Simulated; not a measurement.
**Two structures, one formula**

The two ends of one reaction step of CH₆OSSi, closed shell (PBE0-D4/def2-TZVP).

A:

Si1  (-0.797, 0.042, -0.295)
O2  (0.668, 1.105, -1.070)
S3  (-1.211, -1.055, -1.893)
H4  (0.589, 0.673, -1.950)
H5  (-1.638, 1.196, 0.118)
C6  (0.090, -0.605, 1.212)
H7  (1.545, 0.902, -0.716)
H8  (0.879, -1.310, 0.939)
H9  (-0.630, -1.148, 1.830)
H10  (0.506, 0.200, 1.825)
(Å)

B:

Si1  (-0.277, 0.391, -0.210)
O2  (0.899, 1.496, -0.532)
S3  (-0.482, -1.029, -1.802)
H4  (-0.821, -0.109, -2.720)
H5  (-1.506, 1.206, -0.075)
C6  (0.061, -0.623, 1.310)
H7  (1.736, 1.158, -0.855)
H8  (0.950, -1.246, 1.182)
H9  (-0.785, -1.277, 1.533)
H10  (0.224, 0.033, 2.168)
(Å)

Basis: def2-TZVPP; cores frozen in the correlated methods. B3LYP uses VWN-RPA correlation.

(1) Which structure is lower at CCSD(T), and by how much? (An estimate is asked for; the value comes from the calculation.)

No T1 diagnostic of these runs exceeds 0.013.

## Answers

(1) By the calculation: B, by 1.482 eV (electronic energy, against the other). By their contacts, A is CH₆OSSi ([CH3][SiH]([OH2])[S]) and B is CH₆OSSi ([CH3][SiH]([OH])[SH]).

All methods give the same order:

```
      method  E(B) − E(A) (eV)
       SPW92            -1.281
      PBE-D4            -1.329
     BLYP-D4            -1.408
   r2SCAN-D4            -1.429
      B97M-V            -1.411
     PBE0-D4            -1.407
    B3LYP-D4            -1.468
  r2SCAN0-D4            -1.464
    BHLYP-D4            -1.555
CAM-B3LYP-D4            -1.523
     wB97X-V            -1.512
     wB97M-V            -1.435
      B2PLYP            -1.470
    PBE-QIDH            -1.458
  RPA on PBE            -1.515
          HF            -1.671
         MP2            -1.441
        CCSD            -1.534
     CCSD(T)            -1.482
```

Labels in which every atom is bracketed show which atoms are joined, not bond orders.

For scale, one of the runs: CCSD(T)/def2-TZVPP, 230 basis functions, launched by `dft run in.yaml --threads 4 --pin off --events-out ev --progress --plain --max-ram 9574MiB`. The run took 63 s on 4 CPU threads of an Intel Xeon (shared host), with 3.8 GiB of host memory at its peak.
